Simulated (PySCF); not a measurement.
F₂H₂OSeSi, SMILES O[Si](F)(F)[SeH]. Heavy atoms are numbered as in [OH:1][Si:2]([F:3])([F:4])[SeH:5]. Hydrogens are named by the atom that carries them.

Coordinates come from a B3LYP-D3(BJ)/def2-SVP optimisation. The structure was generated by enumeration, and PubChem lists no compound with its InChIKey, so it may never have been made. The values are those of a single conformer.

Method: PBE/def2-TZVP run with PySCF.

ESP charges are fitted to the potential on shells at 1.4 to 2.0 van der Waals radii. Atomic charges (e), one atom of each kind:

```
atom       meta-Löwdin  ESP fit
---------  -----------  -------
O1 (OH)          -0.71        …
Si2               1.42     0.44
F3               -0.47    -0.14
Se5 (SeH)        -0.22        …
H on O1           0.37     0.36
H on Se5          0.09        …
```

Q: Some entries are withheld; supply them. (An estimate is asked for; the answer gives what the named calculation found.)

A: 
- O1 (OH), ESP fit: -0.46
- Se5 (SeH), ESP fit: -0.17
- H on Se5, ESP fit: 0.14

Computed Mayer and Wiberg (Löwdin basis) orders of the bonds:
```
bond     Mayer  Wiberg
-------  -----  ------
O1–Si2    1.28    1.74
Si2–F3    1.16    1.73
Si2–F4    1.18    1.74
Si2–Se5   1.17    1.59
```
